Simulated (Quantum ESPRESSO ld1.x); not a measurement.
Results of a calculation; reference values are marked as such.
Problem. The aim is neutral einsteinium in [Rn] 5f11 7s2. What will ld1.x (Quantum ESPRESSO 7.5) do with this input?

```
 &input
    zed=99.0,
    iswitch=1,
    rel=1,
    lsd=1,
    dft='PZ',
    config='[Rn] 5f11 7s2 2d1',
    prefix='ld1',
    max_out_wfc=37,
    file_charge='ld1.rho',
 /
```

Solution. Refused. The program stops in el_config with "main/angular quantum number mismatch": l must be smaller than n.

Output (excerpt):

```
     Program LD1 v.7.5 starts

 %%%%%%%%%%%%%%%%%%%%%%%%%%%%%%%%%%%%%%%%%%%%%%%%%%%%%%%%%%%%%%%%%%%%%%%%%%%%%%
     Error in routine el_config (18):
     main/angular quantum number mismatch
 %%%%%%%%%%%%%%%%%%%%%%%%%%%%%%%%%%%%%%%%%%%%%%%%%%%%%%%%%%%%%%%%%%%%%%%%%%%%%%

     stopping ...
```

Run on one thread of a shared host, so times are rough (Intel(R) Xeon(R) Processor @ 2.60GHz): 0.48 s of CPU time, 0.52 s wall.
